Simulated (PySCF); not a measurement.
# Two-dimensional NMR puzzle

Compound of formula C$_{6}$H$_{16}$N$_{2}$Si. Correlations simulated from computed shifts and the bond graph:

HSQC (one-bond C–H):
| δH | δC |
| --- | --- |
| 2.80 | 43.5 |
| 2.74 | 57.6 |
| 1.64 | 31.7 |
| 1.29 | 28.3 |

COSY cross peaks (H two or three bonds apart, from the bond graph; peaks can be absent where the dihedral angle is near 90°):
| δH | δH |
| --- | --- |
| 2.74 | 1.64 |
| 1.64 | 1.29 |

HMBC (two and three bonds, from the bond graph):
| δH | δC |
| --- | --- |
| 4.55 | 43.5 |
| 2.74 | 57.6, 31.7, 28.3 |
| 1.64 | 57.6, 31.7, 28.3 |
| 1.29 | 57.6, 31.7 |

[PySCF 2.14.0 with density-fitted response routines: geometry: GFN2-xTB; PBE0/pcSseg-1 with gauge-including orbitals; single conformer; no solvent model; averaged over atoms made equivalent by symmetry, fast rotation or ring inversion; non-relativistic]

Referencing at the same level of theory: 1H, 13C vs TMS.

Exchangeable hydrogens are left out of these lists.

Question: Which molecule is this?

Answer: SMILES CN([SiH3])N1CCCCC1.

Atoms are numbered as in `[CH3:1][N:2]([SiH3:3])[N:4]1[CH2:5][CH2:6][CH2:7][CH2:8][CH2:9]1`. Hydrogens are named by the atom that carries them.

1. δC 57.6 is C5/C9, an sp3 CH2 bonded to N (δH 2.74).
2. δC 43.5 is C1, a methyl carbon bonded to N (δH 2.80).
3. δC 31.7 is C6/C8, an sp3 CH2 in a ring (δH 1.64).
4. δC 28.3 is C7, an sp3 CH2 in a ring (δH 1.29).
5. COSY links 2.74–1.64, 1.64–1.29.

The data come from this structure; uniqueness wasn't tested.

Shifts are as computed. Against solution values, carbons near 30 ppm lie about +3 ppm off and those near 130 ppm about +5 ppm. Of 1211 compounds with measured shifts, 218 miss one by over three times the rms of a fit or turn the order of signals round; such compounds aren't used in these exercises.

Run time: the PBE0/pcSseg-1 NMR shielding run behind this (25 atoms in its input) took 53 s on one thread of Arm Neoverse V1, with a peak memory of 1.2 GiB. The host was shared with other jobs.
